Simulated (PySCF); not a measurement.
Predicted microwave data (PBE0-D3(BJ)/def2-SVP geometry optimisation, gas phase (PySCF)) for one isomer of C3H7BrOSi:

- Rotational constants: A = 2650, B = 1244, C = 906.3 MHz
- Dipole components: |μa| = 0.76 D, |μb| = 1.76 D, |μc| = 0.16 D
- Inertial defect: -39.40 u·Å²
- κ: -0.61

Question: Which structure is it? (One computed conformer of each.)
A. `[CH2:1]=[C:2]([Br:3])[CH2:4][SiH2:5][OH:6]` with C1–C2–C4–Si5 109°, C2–C4–Si5–O6 71°, C4–Si5–O6–H -46°
B. `[Br:1][SiH2:2][O:3][CH:4]1[CH2:5][CH2:6]1` with Br1–Si2–O3–C4 -174°, Si2–O3–C4–C5 148°
C. `[Br:1][Si@H:2]1[CH2:3][CH2:4][CH2:5][O:6]1` with Br1–Si2–C3–C4 131°, Si2–C3–C4–C5 -32°, C3–C4–C5–O6 43°, C4–C5–O6–Si2 -32°

Answer: A. It is C=C(Br)C[SiH2]O, an asymmetric top, point group C1. The candidates at the same level (rigid rotor, commonest isotopes):

| SMILES | A (MHz) | B (MHz) | C (MHz) | μa (D) | μb (D) | μc (D) | Δ (u·Å²) | point group | rotor |
| --- | --- | --- | --- | --- | --- | --- | --- | --- | --- |
| Br[Si@H]1CCCO1 | 4579 | 1005 | 936.2 | 2.26 | 1.54 | 0.31 | -73.55 | C1 | near-prolate asymmetric top |
| C=C(Br)C[SiH2]O | 2650 | 1244 | 906.3 | 0.76 | 1.76 | 0.16 | -39.40 | C1 | asymmetric top |
| Br[SiH2]OC1CC1 | 6781 | 678.8 | 653.8 | 2.02 | 1.24 | 0.06 | -46.05 | C1 | near-prolate asymmetric top |

`Br[SiH2]OC1CC1` has A 156 % too high; `Br[Si@H]1CCCO1` has A 73 % too high. No structure here is proved a minimum.

Timing: 3 timed runs behind this (PBE0-D3(BJ)/def2-SVP geometry optimisation; inputs of 13 atoms) needed 75 to 90 s of wall time each, on one thread of Arm Neoverse V1 or Arm Neoverse V2 (where recorded). Some hosts were shared with other jobs.
